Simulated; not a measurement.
Reactions of C₂H₁₀N₂Si, SMILES `NCC[SiH2]N`.

Isolated molecules relaxed with PBE0-D4/def2-TZVP; ΔE leaves out vibrations. CBS: MP2 limit from def2 TZ/QZ plus the TZ coupled-cluster correction, frozen cores. This one scheme is used for every species. Functionals use def2-TZVPP. Elements past krypton have def2 core potentials. For I, Se, Te outer-core shells are correlated without core-valence functions, which leaves a few kJ/mol of doubt a bond. Scalar relativity is left out up to krypton. Each species was taken in one conformer, which may not be the lowest.

```tsv
reaction	PBE0-D4 (kJ/mol)	ωB97X-V (kJ/mol)	ωB97M-V (kJ/mol)
`NCC[SiH2]N` + H₂Te → `NC[TeH]` + `C[SiH2]N`	-5	-2	-3
`NCC[SiH2]N` + HI → `N[SiH2]I` + `CCN`	-108	-103	-103
`NCC[SiH2]N` + H₂Te → `N[SiH2][TeH]` + `CCN`	-78	-70	-69
`NCC[SiH2]N` + H₂Se → `N[SiH2]C[SeH]` + CH₃NH₂	0	2	1
`NCC[SiH2]N` + `N[SiH](N)O` → `N[SiH2]N[SiH](N)O` + `CCN`	-88	-88	-89
`NCC[SiH2]N` + H₂O → `NCCO` + `N[SiH3]`	76	68	74
`NCC[SiH2]N` + NH₃ → `NC[SiH2]N` + CH₃NH₂	48	47	49
`NCC[SiH2]N` + `NCN` → `NCN[SiH2]N` + `CCN`	-67	-70	-70
`NCC[SiH2]N` + `N[SiH](F)S` → `N[SiH2]S[SiH](N)F` + `CCN`	-88	-82	-83
`NCC[SiH2]N` + H₂S → `NCCS` + `N[SiH3]`	39	39	41
```

(1) Give the CCSD(T)/CBS values in the same order. (Estimate.)

Largest T1 diagnostic: 0.011, for `N[SiH2]S[SiH](N)F`.

## Answers

(1) The calculation gave: -9, -107, -75, -1, -88, 81, 53, -70, -83, 41 kJ/mol.

Wall-clock times of runs on species here (2 to 15 atoms): PBE0-D4/def2-TZVPP single point (24 runs), 0.2 to 7.5 s each on 2 to 4 threads, plus one NVIDIA H100 GPU for 2 of the runs; PBE0-D4/def2-TZVP vibrational analysis (18 runs), 0.8 s to 4.9 min each on 2 to 4 threads. They ran on various AMD EPYC and Arm Neoverse processors (where recorded). Some hosts and some GPUs were shared, and the program was a development build.
